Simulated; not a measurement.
**One molecule, several partners**

SiH₄ beside different partners, each pair relaxed from a docking trial to one local arrangement, named by its closest contact against the van der Waals radii; a more strongly bound one may exist. Pairs that react, share a proton or have a doubtful reference are left out. Counterpoise interaction energies from the frozen fragments; negative means bound. Gas-phase electronic energies, without zero-point energy, by CCSD(T) at an estimated basis limit (MP2 extrapolated from triple and quadruple zeta, plus CCSD(T) − MP2 in triple zeta); the program, def2-TZVPPD and QZVPPD, frozen cores, on PBE0-D4/def2-TZVP (TZVPD for anions) structures. Extrapolation: Hartree–Fock as exp(−7.88 √X), correlation as X^−2.97.

| partner | closest contact, atom of SiH₄ first (Å) | interaction energy (kcal/mol) |
| --- | --- | --- |
| PH₃ | Si···P 3.74 | -1.11 |
| CH₂F₂ (SMILES FCF) | Si···F 3.35 | -1.23 |
| CH₄ | Si···C 3.87 | -0.77 |
| CO | Si···O 3.54 | -0.55 |
| H₂S | Si···S 3.74 | -1.18 |
| Br⁻ | Si···Br 3.15 | ? |

(1) What is the interaction energy with Br⁻? (Judge from chemistry; the value comes from the calculation.)

(2) Which of these pairs would not bind at these structures without electron correlation? (Judge from chemistry; the calculation decides.)

No T1 diagnostic of these runs exceeds 0.019. The filled d shells of Br are correlated in sets not built for that, so values that involve them are less sure.

For scale, one of the runs: CCSD(T)/def2-TZVPPD, 267 basis functions, launched by `dft run in.yaml --threads 4 --pin off --events-out ev --progress --plain --max-ram 9574MiB`. The run took 4.4 min on 4 CPU threads of an Arm Neoverse N1 (shared host), with 6.8 GiB of host memory at its peak.

Answers

(1) Computed: -9.22 kcal/mol. It counts from the two fragments frozen as in the pair.

(2) Computed: CH₂F₂ (SMILES FCF), H₂S, PH₃, CH₄, CO: the Hartree–Fock interaction is repulsive at this distance, so correlation does the binding there; at its own, longer distance Hartree–Fock may still bind a polar pair.
